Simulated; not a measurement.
All-electron atom: Tm IV in [Xe] 4f12 (the NIST ground configuration). Calculated with a radial shooting solver on a logarithmic mesh with Libxc functionals: scalar-relativistic Kohn-Sham, r2SCAN, spin-polarised, spherical densities, finite nucleus; open shells are filled with parallel spins first (spin-orbit coupling, left out, can overturn this in heavy ions); meta-GGA in the generalised Kohn-Sham scheme; Fermi nuclear charge, rms radius 5.2256 fm.

Unscreened Slater integrals over Kohn-Sham orbitals (eV). They are taken over the spin-up orbitals.

integral    value
F0(4f,4f)  34.241
F2(4f,4f)  16.125
F4(4f,4f)  10.088
F6(4f,4f)  7.2499
F0(4f,5p)  21.059
F2(4f,5p)  7.0729
G2(4f,5p)  3.5936
G4(4f,5p)  2.7828
F0(4f,5s)  23.684
G3(4f,5s)  4.2616
F0(5p,5p)  17.479
F2(5p,5p)  9.4453
F0(5p,5s)  18.689
G1(5p,5s)  12.505
F0(5s,5s)  20.275

Derived for the open shells (J is the average intra-shell exchange parameter used in DFT+U). 4f: F4/F2 = 0.626, F6/F2 = 0.450, J = (286 F2 + 195 F4 + 250 F6)/6435 = 1.304 eV.

Cost: the run behind this took 0.28 s (wall time) on one thread of Arm Neoverse N1. The host was shared with other jobs, which can slow a run.
